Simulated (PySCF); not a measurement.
Al2(mu-F)2(F)4 (Al2F6), SMILES [F][Al]([F])[F].[F][Al]([F])[F] (of the two monomers; the molecule is their bridged dimer), neutral, multiplicity 1.

The structure is a stationary point at B3LYP-D3(BJ)/def2-SVP. The isomer is the one that the SMILES or the coordinates give; other isomers of the formula were not compared.

Two levels are set side by side: TDA-PBE/def2-SVPD (PySCF) and TDA-M06-2X/def2-SVPD (PySCF). Vertical, same geometry. The lowest singlet is HOMO→LUMO 100 % with PBE and HOMO→LUMO 71 %, HOMO−1→LUMO+1 14 % with the other functional; states are paired by order. Differences are taken from unrounded values.

```tsv
quantity	TDA-PBE
lowest singlet excitation (eV)	7.66
lowest triplet excitation (TDA) (eV)	7.53
first bright state (f over 0.05) (eV)	8.13
its oscillator strength	0.10
```

Problem. These are the TDA-PBE values. What does TDA-M06-2X give? (Estimate from the structure and the level; the computed values follow.)

Solution. 
| quantity | TDA-M06-2X | TDA-PBE minus TDA-M06-2X |
|---|---|---|
| lowest singlet excitation (eV) | 9.99 | -2.33 |
| lowest triplet excitation (TDA) (eV) | 9.64 | -2.11 |
| first bright state (f over 0.05) (eV) | 10.53 | -2.39 |
| its oscillator strength | 0.22 | -0.12 |

A lower first singlet is the usual sign of a functional without exact exchange. Differences between two approximate levels are no errors against the true value.

Rough cost on one machine, each run with all the roots and properties that it gave: TDA-M06-2X against TDA-PBE about 10 times.
